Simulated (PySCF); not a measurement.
A series of substituents X on one scaffold: SiH2(OH)-X. Isolated molecules, 0 K electronic values unless said otherwise. One relaxed conformer stands for each flexible species; it need not be the lowest. Strings in code marks are SMILES.

All values below come from PBE0-D4/def2-TZVP (PySCF). All candidates: neutral, multiplicity 1. Delta-SCF ions had no search for a lower state. Excitations are Tamm–Dancoff values on a coarser integration grid. The basis has no diffuse functions, so Rydberg states are missing or too high.

```
Property                                 Result
--------------------------------------  -------
vertical ionisation energy (Delta-SCF)  9.36 eV
S1 excitation (TDA)                     3.70 eV
T1 excitation (TDA)                     2.93 eV
```

### Question
Identify which member has these values.
A. `O[SiH3]`
B. `O[SiH2]C=S` (H–O–Si–C torsion 0°, O–Si–C–S torsion 0°)
C. `CC(=O)[SiH2]O` (O–C–Si–O torsion 0°, C–Si–O–H torsion 0°)
D. `N#C[SiH2]O`

### Answer
C, `CC(=O)[SiH2]O` (O–C–Si–O torsion 0°, C–Si–O–H torsion 0°). The others give `O[SiH3]`: 11.25 eV, 7.14 eV, 6.72 eV; `O[SiH2]C=S` (H–O–Si–C torsion 0°, O–Si–C–S torsion 0°): 9.09 eV, 2.11 eV, 1.47 eV; `N#C[SiH2]O`: 11.85 eV, 6.71 eV, 5.70 eV
